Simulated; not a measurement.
# Ligand exchange: C2H8InN + Sc(CH3)2(OH) → C2H7InO + Sc(CH3)2(NH2)

Species: C2H8InN `C[CH2][InH][NH2]`, singlet; Sc(CH3)2(OH), singlet; C2H7InO `C[CH2][InH][OH]`, singlet; Sc(CH3)2(NH2), singlet. The partners trade NH2 for OH: In–NH2 and Sc–OH bonds give way to In–OH and Sc–NH2.

Shapes, held fixed at every level: PBE0-D4/def2-TZVP. Flexible molecules stand in one conformer, not always the lowest. Programs: an electronic-structure code. Electronic energies: no zero-point or thermal term.

```tsv
level	kind	ΔE (kJ/mol)	less CCSD(T)/def2-TZVPP
PBE-D4/def2-TZVPP	GGA	+44.5	-12.1
wB97M-V/def2-TZVPP	range-separated hybrid	+54.9	-1.7
wB97X-V/def2-TZVPP	range-separated hybrid	+55.1	-1.5
MP2/def2-SVP	perturbation theory	+69.2	+12.6
MP2/def2-TZVPP	perturbation theory	+59.5	+2.9
CCSD/def2-SVP	coupled cluster or CI	+68.4	+11.8
CCSD(T)/def2-TZVPP	coupled cluster or CI	+56.6	0.0
```

The highest level, CCSD(T)/def2-TZVPP, gives ΔE = +56.6 kJ/mol; the levels span +44.5 to +69.2. The column of differences is taken from that level and isn't an error. No measured value is set beside it here. For atoms past krypton def2 sets carry core potentials with scalar relativity. Outer-core shells of In, Sc are correlated in most correlated rows, in sets that cover them unevenly.

Run times: 22 timed runs behind this (inputs of 11 to 12 atoms) took 1.4 s to 4.2 min of wall time each (median 6.8 s), on 4 threads of various Arm Neoverse and Intel Xeon processors. The hosts were shared, so the times are rough. The program was a development build.
